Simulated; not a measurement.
C₆H₄Cl, doublet (typed; the unrestricted solution is spin-contaminated), at a GFN2-xTB geometry.

Here is a job for the program.
Input:
```yaml
crystal:
  periodic: [false, false, false]
  atoms:
    - {symbol: Cl, position_ang: [1.91749134, 1.08808305, 0.02686871]}
    - {symbol: C, position_ang: [0.42941189, 0.20599845, 0.00559132]}
    - {symbol: C, position_ang: [0.45995918, -1.18932753, -0.00994698]}
    - {symbol: C, position_ang: [-0.74535149, -1.82144003, -0.02625037]}
    - {symbol: C, position_ang: [-1.96476834, -1.21123403, -0.02861986]}
    - {symbol: C, position_ang: [-1.96976300, 0.18227924, -0.01290787]}
    - {symbol: C, position_ang: [-0.77855430, 0.88538438, 0.00409074]}
    - {symbol: H, position_ang: [1.39974432, -1.71796238, -0.00878045]}
    - {symbol: H, position_ang: [-2.88891206, -1.76694332, -0.04192315]}
    - {symbol: H, position_ang: [-2.91050420, 0.71316397, -0.01405624]}
    - {symbol: H, position_ang: [-0.78328437, 1.96436688, 0.01624981]}
basis:
  gaussian:
    orbitals: pcseg-1.json
magnetization: {spin_polarized: true, initial_magnetization: 1}
correlation: {method: bccd}
```
The basis file holds pcseg-1 in the JSON format of the Basis Set Exchange.

Task: What does this run give for the coupled-cluster correlation energy (without the perturbative part), number of basis functions, SCF-reference <S^2>?

Result: 
| Item | Value |
|---|---|
| coupled-cluster correlation energy (without the perturbative part) | -0.9115 Eh |
| number of basis functions | 122 |
| SCF-reference <S^2> | 1.294 |

Task: Roughly what does it cost on one core?

Result: about 2.4 core-minutes (a rough figure).
